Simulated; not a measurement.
Species: Ho V. Configuration: [Xe] 4f9 (the NIST ground configuration).

Calculated with a radial shooting solver on a logarithmic mesh with Libxc functionals: Dirac Kohn-Sham, exchange-only LDA, spin-unpolarised, spherical densities, point nucleus; open shells fill j = l - 1/2 first.

Energy parts (eV):
part                  energy
total             -343151.28
kinetic            377722.93
electron-nucleus  -844855.32
Hartree            130922.03
exchange            -6940.92

Orbitals (lengths in bohr, moments of r in powers of bohr; r(90%) holds 90 % of the orbital's charge):
orbital  occ.  eigenvalue (eV)  r(90%)      <r>       <r^4>  small-component weight
1s1/2       2        -55436.68  0.0376  0.02075   9.274e-07                6.27e-02
2s1/2       2        -9312.237   0.136  0.08759   0.0001444                1.40e-02
2p1/2       2        -8868.153   0.120  0.07293  0.00008856                1.40e-02
2p3/2       4        -8012.321   0.130  0.08010   0.0001197                1.29e-02
3s1/2       2        -2121.491   0.338   0.2297    0.005521                4.47e-03
3p1/2       2        -1926.892   0.330   0.2193    0.004966                4.42e-03
3p3/2       4        -1748.271   0.348   0.2329    0.006216                4.10e-03
3d3/2       4        -1413.555   0.321   0.2055    0.004398                3.99e-03
3d5/2       6        -1374.511   0.326   0.2097    0.004713                3.90e-03
4s1/2       2        -461.1129   0.745   0.5180      0.1337                1.45e-03
4p1/2       2        -383.8111   0.768   0.5272      0.1499                1.37e-03
4p3/2       4        -343.2600   0.812   0.5580      0.1879                1.25e-03
4d3/2       4        -215.6649   0.881   0.5862      0.2581                1.08e-03
4d5/2       6        -208.2540   0.897   0.5970      0.2774                1.04e-03
4f5/2       6         -54.4829    1.24   0.7416       1.163                6.73e-04
4f7/2       3         -53.3665    1.26   0.7511       1.230                6.60e-04
5s1/2       2         -95.5925    1.76    1.226       4.141                3.24e-04
5p1/2       2         -73.2293    1.96    1.349       6.298                2.67e-04
5p3/2       4         -67.1559    2.08    1.433       7.997                2.39e-04
5d3/2       0         -37.1335    2.80    1.884       25.84                1.36e-04
5d5/2       0         -36.4734    2.84    1.916       27.55                1.32e-04
5f5/2       0         -15.5767    5.46    3.676       366.9                4.10e-05
5f7/2       0         -15.5360    5.48    3.691       372.4                4.12e-05
6s1/2       0         -32.1597    3.89    2.755       99.55                7.99e-05
6p1/2       0         -26.1057    4.42    3.115       165.0                6.56e-05
6p3/2       0         -24.8436    4.62    3.261       197.3                6.13e-05

The highest occupied level is 4f7/2 at -53.366 eV. The density falls to 0.001 e/bohr^3 at r = 3.02 bohr. Summed over all electrons, <r^2> = 30.85 bohr^2, which gives a Langevin (diamagnetic) susceptibility term of -24.4 x 10^-6 cm^3/mol.

Cost: the run behind this took 0.23 s on one thread (processor not recorded).
